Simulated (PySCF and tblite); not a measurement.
Values are calculated unless marked as measured or tabulated.
C₅H₄O₂, numbered as in [O:1]=[CH:2][c:3]1[cH:4][cH:5][cH:6][o:7]1.

The ensemble was built from 90 distance-geometry starts (ETKDG and KDG, MMFF94s, GFN2-xTB) and rests on PBE0-D3(BJ)/def2-SVP geometries. Free energies are PBE0-D3(BJ)/def2-TZVP (IEF-PCM, chloroform) single points with GFN2-xTB rigid-rotor and vibrational terms (modes under about 100 cm⁻¹ blended into free rotors). Symmetry numbers and mirror images are counted. Conformers within 3 kcal/mol (GFN2-xTB free energy) were kept, 8 at most. Couplings: B3LYP/pcJ-1 (gas phase; spin-dipole term only for pairs with B, N, F, Si or P). Couplings are for ¹³C, ¹H, ¹⁷O. (PySCF 2.14, tblite 0.8.)

Torsions listed: O1–C2–C3–O7.

```
conformer  shape  weight %
        1     0°      62.0
        2   180°      38.0
```

Q: Give the couplings in each conformer and the averages at 298.15 K (pairs that fast motion interchanges averaged).

A: 
| coupling | pairs | 1 | 2 | average (Hz) |
| --- | --- | --- | --- | --- |
| ¹J(O1,C2) | 1 | 32.8 | 32.2 | 32.6 |
| ²J(O1,C3) | 1 | -0.5 | -2.2 | -1.1 |
| ³J(O1,C4) | 1 | -1.7 | -1.8 | -1.8 |
| ⁴J(O1,C6) | 1 | -0.7 | -1.1 | -0.8 |
| ²J(O1,H2) | 1 | -3.7 | -4.2 | -3.9 |
| ¹J(C2,C3) | 1 | 74.2 | 78.4 | 75.8 |
| ²J(C2,O7) | 1 | -8.4 | -15.8 | -11.2 |
| ¹J(C2,H2) | 1 | 179.8 | 181.9 | 180.6 |
| ³J(C2,H4) | 1 | 1.8 | 1.0 | 1.5 |
| ⁴J(C2,H6) | 1 | 0.8 | 1.1 | 0.9 |
| ¹J(C3,C4) | 1 | 72.7 | 73.2 | 72.9 |
| ¹J(C3,O7) | 1 | 26.3 | 25.7 | 26.1 |
| ²J(H2,C3) | 1 | 41.8 | 23.4 | 34.8 |
| ²J(C3,H4) | 1 | 10.7 | 9.9 | 10.4 |
| ³J(C3,H5) | 1 | 6.7 | 7.1 | 6.9 |
| ³J(C3,H6) | 1 | 7.3 | 6.9 | 7.2 |
| ¹J(C4,C5) | 1 | 57.0 | 56.6 | 56.9 |
| ²J(C4,O7) | 1 | 0.9 | 0.7 | 0.8 |
| ³J(H2,C4) | 1 | -0.6 | 4.0 | 1.1 |
| ¹J(C4,H4) | 1 | 184.6 | 190.1 | 186.7 |
| ²J(C4,H5) | 1 | 4.4 | 4.3 | 4.4 |
| ³J(C4,H6) | 1 | 6.0 | 5.9 | 6.0 |
| ¹J(C5,C6) | 1 | 71.6 | 72.0 | 71.7 |
| ²J(C5,O7) | 1 | 2.3 | 2.0 | 2.2 |
| ²J(H4,C5) | 1 | 4.2 | 4.9 | 4.5 |
| ¹J(C5,H5) | 1 | 187.4 | 186.8 | 187.2 |
| ²J(C5,H6) | 1 | 14.0 | 13.8 | 13.9 |
| ¹J(C6,O7) | 1 | 27.6 | 26.6 | 27.2 |
| ⁴J(H2,C6) | 1 | 1.1 | 0.0 | 0.7 |
| ³J(H4,C6) | 1 | 8.5 | 8.7 | 8.6 |
| ²J(H5,C6) | 1 | 11.6 | 11.9 | 11.7 |
| ¹J(C6,H6) | 1 | 212.9 | 212.7 | 212.8 |
| ³J(H2,O7) | 1 | -6.9 | 0.8 | -4.0 |
| ³J(H4,O7) | 1 | -2.4 | -2.8 | -2.5 |
| ³J(H5,O7) | 1 | -2.8 | -3.1 | -2.9 |
| ²J(H6,O7) | 1 | -21.3 | -20.9 | -21.2 |
| ⁵J(H2,H6) | 1 | 1.0 | 0.0 | 0.6 |
| ³J(H4,H5) | 1 | 4.0 | 4.1 | 4.0 |
| ⁴J(H4,H6) | 1 | 0.5 | 0.6 | 0.6 |
| ³J(H5,H6) | 1 | 2.1 | 2.0 | 2.1 |

Only couplings over up to 5 bonds are listed; longer-range ones, if any, are left out.

The calculation behind this (11 atoms in its input) took 68 s (wall time) on one thread of Intel Xeon 6975P-C. The host was shared with other jobs, which can slow a run.
